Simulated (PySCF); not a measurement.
# Nd(NCS)3: one run

Nd(NCS)3 (singlet in the valence; each metal's 4f electrons, 3 of them, lie in its core potential, out of spins and levels). PySCF 2.14.0, RKS r2SCAN, Nd lcecp-1-SVP with ECP49, N def2-SVP, C def2-SVP, S def2-SVP; non-relativistic Hamiltonian with scalar-relativistic core potentials where named; density fitting; no spin-orbit coupling. Purpose: level r2SCAN.

```python
mol = gto.M(atom='''
Nd    -0.00000     0.00000     0.00000
N      2.25604    -0.00002    -0.00000
C      3.47522    -0.00003    -0.00000
S      5.06346    -0.00004    -0.00000
N     -1.12801     1.95380     0.00000
C     -1.73759     3.00965     0.00000
S     -2.53170     4.38511     0.00000
N     -1.12804    -1.95378    -0.00000
C     -1.73764    -3.00962    -0.00000
S     -2.53177    -4.38507    -0.00000''',
    basis={'Nd': 'lcecp-1-SVP', 'N': 'def2-SVP', 'C': 'def2-SVP', 'S': 'def2-SVP'},
    ecp={'Nd': 'lcecp-1-SVP'},
    charge=0, spin=0)
mf = dft.RKS(mol, xc='R2SCAN')
mf.grids.atom_grid = (75, 302)  # f atoms: unpruned, at least (60, 302)
mf = mf.density_fit()  # fitting sets: Nd AutoAux, N def2-universal-JKFIT, C def2-universal-JKFIT, S def2-universal-JKFIT
mf.conv_tol = 1e-08; mf.max_cycle = 55
mf.kernel(dm0)  # dm0: converged density of the relaxed state
mf.nuc_grad_method().kernel()
```

Run from Python with OMP_NUM_THREADS=4; the lines above give its settings. Where DIIS fails, smearing, a level shift and second-order steps follow.
It took 20 s on 4 threads of Arm Neoverse V1, with other jobs on the host, from an already converged density.

**Question.** Where do the frontier levels lie, over both spins?

**Answer.** HOMO -6.45 eV, LUMO -3.21 eV. The 4f levels lie in the core potential and are missing.

**Question.** What are the Mulliken charges and spins?

**Answer.** 
```json
{"atom": "Nd1", "charge (e)": "1.345", "spin (e)": "0.000"}
{"atom": "N2", "charge (e)": "-0.358", "spin (e)": "0.000"}
{"atom": "C3", "charge (e)": "0.039", "spin (e)": "0.000"}
{"atom": "S4", "charge (e)": "-0.129", "spin (e)": "0.000"}
{"atom": "N5", "charge (e)": "-0.358", "spin (e)": "0.000"}
{"atom": "C6", "charge (e)": "0.039", "spin (e)": "0.000"}
{"atom": "S7", "charge (e)": "-0.129", "spin (e)": "0.000"}
{"atom": "N8", "charge (e)": "-0.358", "spin (e)": "0.000"}
{"atom": "C9", "charge (e)": "0.039", "spin (e)": "0.000"}
{"atom": "S10", "charge (e)": "-0.129", "spin (e)": "0.000"}
```
The spin of the 4f electrons in the core isn't counted.

**Question.** What forces act on the atoms (eV/Å)?

**Answer.** 
```
Nd   0.00  0.00  0.00
N    0.86  0.00  0.00
C   -0.45  0.00  0.00
S   -0.45  0.00  0.00
N   -0.43  0.75  0.00
C    0.22 -0.38  0.00
S    0.22 -0.39  0.00
N   -0.43 -0.75  0.00
C    0.22  0.38  0.00
S    0.22  0.39  0.00
```
Forces carry noise of the integration grid, about 0.01 to 0.03 eV/Å.

The geometry was relaxed with PBE (Nd lcecp-1-SVP with ECP49, N def2-SVP, C def2-SVP, S def2-SVP).

An lcecp potential fixes the number of 4f electrons, so in runs with it no electron can move into or out of that shell.
